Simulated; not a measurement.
All-electron atom: Pb2+ in [Kr] 4d10 4f14 5s2 5p5.75 5d10 6s2 5f0.25 (fractional occupations, a model configuration).

All-electron calculation, Dirac Kohn-Sham, BLYP, spin-unpolarised, spherical densities, finite nucleus; open shells are shared between the two j in proportion to 2j + 1; Fermi nuclear charge, rms radius 5.5012 fm. Program: a radial shooting solver on a logarithmic mesh with Libxc functionals.

Energy parts (hartree):
total: -20922.0553
kinetic: 24329.0971
electron-nucleus: -52873.2402
Hartree: 8012.6942
exchange-correlation: -390.6064

Orbitals (lengths in bohr, moments of r in powers of bohr; <r^-3> diverges for s and p1/2; r(max) is where P^2 peaks):
orbital      occ.  eigenvalue (hartree)      <r>   <r^-3>   <1/r>    r(max)  small-component weight
1s1/2           2             -3231.957  0.01606        -   101.2  0.009845                9.78e-02
2s1/2           2             -578.2321  0.06692        -   25.04   0.05739                2.26e-02
2p1/2           2             -555.6044  0.05487        -   25.01   0.04198                2.27e-02
2p3/2           4             -475.1267  0.06379    23390   19.97   0.04969                1.99e-02
3s1/2           2             -139.3449   0.1740        -   9.184    0.1615                7.59e-03
3p1/2           2             -129.0699   0.1644        -   9.100    0.1504                7.54e-03
3p3/2           4             -111.1153   0.1807     5524   7.780    0.1660                6.75e-03
3d3/2           4             -94.11992   0.1570    969.6   7.681    0.1289                6.64e-03
3d5/2           6             -90.29828   0.1619    791.4   7.387    0.1331                6.42e-03
4s1/2           2             -32.10568   0.3842        -   3.901    0.3628                2.62e-03
4p1/2           2             -27.64773   0.3853        -   3.793    0.3603                2.52e-03
4p3/2           4             -23.25119   0.4198     1358   3.336    0.3919                2.21e-03
4d3/2           4             -15.96375   0.4246    216.4   3.139    0.3831                2.01e-03
4d5/2           6             -15.14310   0.4356    172.5   3.036    0.3927                1.93e-03
4f5/2           6              -5.70808   0.4506    37.90   2.696    0.3475                1.57e-03
4f7/2           8              -5.52305   0.4569    35.91   2.657    0.3520                1.54e-03
5s1/2           2              -6.00496   0.8531        -   1.623    0.7893                7.06e-04
5p1/2     1.91667              -4.47835   0.9107        -   1.501    0.8271                6.19e-04
5p3/2     3.83333              -3.65027    1.002    252.0   1.333    0.9040                5.22e-04
5d3/2           4              -1.53519    1.257    26.61   1.047     1.050                3.34e-04
5d5/2           6              -1.43700    1.301    20.62   1.007     1.082                3.13e-04
5f5/2    0.107143              -0.19396    5.787  0.05721  0.2089     5.000                1.11e-05
5f7/2    0.142857              -0.19375    5.802  0.05483  0.2080     5.013                1.09e-05
6s1/2           2              -1.06654    2.154        -  0.5966     1.905                1.18e-04
6p1/2           0              -0.74456    2.547        -  0.4985     2.206                8.26e-05
6p3/2           0              -0.65747    2.812    26.32  0.4469     2.449                6.81e-05
6d3/2           0              -0.33233    4.312    1.783  0.2884     3.737                3.01e-05
6d5/2           0              -0.32562    4.410    1.453  0.2823     3.832                2.94e-05
7s1/2           0              -0.37077    4.932        -  0.2591     4.597                2.83e-05

The highest occupied level is 5f7/2 at -5.272 eV. The configuration is held as typed, so some empty levels lie below it. The density falls to 0.001 e/bohr^3 at r = 3.74 bohr. The electron density at the nucleus is 2.737e+06 e/bohr^3.

Run time: the run behind this took 0.18 s of wall time on one thread (processor not recorded).
